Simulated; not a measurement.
Consider the isomerisation: `N[SiH2][CH2][GeH3]` → `C[SiH2][NH][GeH3]`.

Gas-phase electronic energies from the program, PBE0-D4/def2-TZVP geometries. CCSD(T)/CBS is the MP2 limit (def2-TZVPP, def2-QZVPP) plus CCSD(T) − MP2 in def2-TZVPP, frozen cores. Functionals use def2-TZVPP. B3LYP here is the variant with VWN-RPA as its local correlation; programs differ in this. For Ge outer-core shells are correlated without core-valence functions, which leaves a few kJ/mol of doubt a bond. Scalar relativity is left out up to krypton. One conformer a species, not always the lowest.

```
         level  ΔE (kJ/mol)
        B2PLYP        -21.7
         B3LYP        -21.7
MP2/def2-QZVPP        -17.3
 MP2/CBS(def2)        -15.9
```

Q: What does CCSD(T)/CBS give? (Best estimate.)

A: the program gave: -16.4 kJ/mol. The listed levels differ from it by -5.3, -5.3, -0.9, 0.5 kJ/mol.

Largest T1 diagnostic among the species: 0.011.

In def2-TZVPP, CCSD(T) changes the Hartree–Fock value by +10.9 kJ/mol (the triples alone add +1.0 kJ/mol) and MP2 changes it by +11.5 kJ/mol.

CCSD(T)/CBS has its own doubt, a few kJ/mol and more with outer-core shells, so smaller differences from it don't rank the levels.

Wall times of runs on species here (13 atoms): PBE0-D4/def2-TZVPP single point (2 runs), 3.4 to 3.7 s each; MP2/def2-QZVPP single point (2 runs), 28 to 34 s each; PBE0-D4/def2-TZVP vibrational analysis, 2.9 min; CCSD(T)/def2-TZVPP single point (2 runs), 3.9 to 4.4 min each. They ran on 4 threads of Arm Neoverse V2. The hosts were shared, and the program was a development build.
